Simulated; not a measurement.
## Abstraction of Cl: C4H9Cl + SbCl2 → C4H9 + SbCl3

Species: C4H9Cl (2-chloro-2-methylpropane) `CC(C)(C)Cl`, singlet; SbCl2 `[Cl][Sb][Cl]`, doublet; C4H9 (tert-butyl radical) `C[C](C)C`, doublet; SbCl3 `[Cl][Sb]([Cl])[Cl]`, singlet. A radical takes Cl: the energy is the difference in strength between the C–Cl bond broken and the Sb–Cl bond made.

Shapes, held fixed at every level: PBE0-D4/def2-TZVP. Programs: an electronic-structure code. The zero-point and thermal change to 298 K, harmonic and unscaled (PBE0-D4/def2-TZVP), is -7.7 kJ/mol.

Problem. Estimate ΔH(298 K) of this reaction.

Solution. The highest level, CCSD(T)/def2-TZVPP, gives ΔH(298 K) = +34.0 kJ/mol; the levels span +6.5 to +50.3. The column of differences is taken from that level and isn't an error. No measured value is set beside it here. Open shells run unrestricted. For atoms past krypton def2 sets carry core potentials with scalar relativity. Outer-core shells of Sb are correlated, in sets that cover them unevenly.

```
             level                   kind  ΔH(298 K) (kJ/mol)  less CCSD(T)/def2-TZVPP
      MP2/def2-SVP    perturbation theory               +50.3                    +16.3
  SPW92/def2-TZVPP                    LDA               +25.3                     -8.7
 PBE-D4/def2-TZVPP                    GGA                +6.5                    -27.5
PBE0-D4/def2-TZVPP          global hybrid               +12.0                    -22.0
 B2PLYP/def2-TZVPP          double hybrid               +17.5                    -16.5
  CCSD(T)/def2-SVP  coupled cluster or CI               +44.7                    +10.7
     CCSD/def2-SVP  coupled cluster or CI               +41.0                     +7.0
CCSD(T)/def2-TZVPP  coupled cluster or CI               +34.0                      0.0
```

Timing: 28 timed runs behind this (inputs of 3 to 14 atoms) needed 1.1 s to 11 min of wall time each (median 4.3 s), on 2 to 4 threads of Intel Xeon 6975P-C or Intel Xeon Platinum 8488C (where recorded). Among them: PBE-D4/def2-TZVPP single point (4 runs), 2 to 3.9 s each; PBE0-D4/def2-TZVPP single point (4 runs), 2.7 to 5.5 s each; PBE0-D4/def2-TZVP vibrational analysis (4 runs), 44 s to 2.4 min each; CCSD(T)/def2-TZVPP single point (4 runs), 23 s to 11 min each. This isn't a like-for-like benchmark. Some hosts were shared, and the program was a development build.
